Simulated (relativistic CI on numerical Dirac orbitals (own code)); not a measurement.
**Pa80+: sensitivity of the levels to the model**

Base calculation: Dirac-Coulomb-Breit CI, orbitals from a KLI potential per configuration, a model potential for QED, unscaled Slater integrals.

Configurations in the expansion (outside the closed core [Ne]): 3s, 3p, 3d, 4s, 4p, 4d, 4f, 5s, 5p, 5d, 5f, 5g, 6s, 6p, 6d. Levels of other configurations are missing.

Variants: (1) Breit term removed; (2) one mean potential for all configurations. Shifts of the energy above 3s 2S_1/2, in eV, for the lowest level and the first level of each name with at least 55 % of one term (blank where a level changes its place among those of its configuration and J or its character, or is not in the variant):

| Level | Base | Δ(1) | Δ(2) |
| --- | --- | --- | --- |
| 3s 2S_1/2 | 0.00 | 0.00 | 0.00 |
| 3p 2P°_1/2 | 224.86 | -9.11 | +0.25 |
| 3p 2P°_3/2 | 1245.25 | +1.09 | +0.25 |
| 3d 2D_3/2 | 1486.33 | +3.57 | -0.06 |
| 3d 2D_5/2 | 1705.17 | +8.59 | -0.07 |
| 4s 2S_1/2 | 5438.82 | +8.15 | -0.52 |
| 4p 2P°_1/2 | 5530.83 | +4.59 | -0.39 |
| 4p 2P°_3/2 | 5948.68 | +8.36 | -0.41 |
| 4d 2D_3/2 | 6039.96 | +9.65 | -0.55 |
| 4d 2D_5/2 | 6134.48 | +11.58 | -0.55 |
| 4f 2F°_5/2 | 6180.01 | +12.89 | -0.80 |
| 4f 2F°_7/2 | 6221.85 | +13.15 | -0.79 |
| 5s 2S_1/2 | 7844.17 | +10.77 | -0.64 |
| 5p 2P°_1/2 | 7890.01 | +9.03 | -0.55 |
| 5p 2P°_3/2 | 8099.67 | +10.82 | -0.59 |
| 5d 2D_3/2 | 8144.26 | +11.53 | -0.65 |
| 5d 2D_5/2 | 8192.95 | +12.46 | -0.67 |
| 5f 2F°_5/2 | 8215.65 | +13.01 | -0.81 |
| 5f 2F°_7/2 | 8237.18 | +13.19 | -0.80 |
| 5g 2G_7/2 | 8240.25 | +13.24 | -0.83 |
| 5g 2G_9/2 | 8252.95 | +13.25 | -0.83 |
| 6s 2S_1/2 | 9111.97 | +11.86 | -0.70 |

At this charge energies of transitions that change n are usually good to better than 1 %, and those within a shell (Δn = 0) to a few per cent.

Ionisation energy from the two ground configurations alone: base 11836.2 eV; Breit term removed 11849.5 eV. The NIST ASD value (theoretical) is 11840 eV.

Run times: 3 timed runs behind this took 0.35 to 0.82 s of wall time each, on one thread (processor not recorded).
